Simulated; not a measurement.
All-electron atom: Rf5+ in [Rn] 5f13. Calculated with a radial shooting solver on a logarithmic mesh with Libxc functionals: Dirac Kohn-Sham, PBE, spin-unpolarised, spherical densities, point nucleus; open shells fill j = l - 1/2 first.

Unscreened Slater integrals over Kohn-Sham orbitals (eV). Large and small components are both included.

| integral | value |
|---|---|
| F0(5f7/2,5f7/2) | 26.792 |
| F2(5f7/2,5f7/2) | 13.468 |
| F4(5f7/2,5f7/2) | 8.8723 |
| F6(5f7/2,5f7/2) | 6.5467 |
| F0(5f7/2,5f5/2) | 27.128 |
| F2(5f7/2,5f5/2) | 13.636 |
| F4(5f7/2,5f5/2) | 8.9856 |
| G2(5f7/2,5f5/2) | 13.607 |
| G4(5f7/2,5f5/2) | 8.9698 |
| G6(5f7/2,5f5/2) | 6.6209 |
| F0(5f7/2,6p3/2) | 19.618 |
| F2(5f7/2,6p3/2) | 8.1090 |
| G2(5f7/2,6p3/2) | 4.4269 |
| G4(5f7/2,6p3/2) | 3.4171 |
| F0(5f7/2,6p1/2) | 22.242 |
| G4(5f7/2,6p1/2) | 5.1962 |
| F0(5f5/2,5f5/2) | 27.478 |
| F2(5f5/2,5f5/2) | 13.822 |
| F4(5f5/2,5f5/2) | 9.1148 |
| F0(5f5/2,6p3/2) | 19.729 |
| F2(5f5/2,6p3/2) | 7.9945 |
| G2(5f5/2,6p3/2) | 4.1826 |
| G4(5f5/2,6p3/2) | 3.2575 |
| F0(5f5/2,6p1/2) | 22.409 |
| G2(5f5/2,6p1/2) | 6.7623 |
| F0(6p3/2,6p3/2) | 16.905 |
| F2(6p3/2,6p3/2) | 9.3255 |
| F0(6p3/2,6p1/2) | 18.181 |
| G2(6p3/2,6p1/2) | 8.9749 |
| F0(6p1/2,6p1/2) | 19.991 |

Timing: the run behind this took 0.22 s of wall time on one thread (processor not recorded).
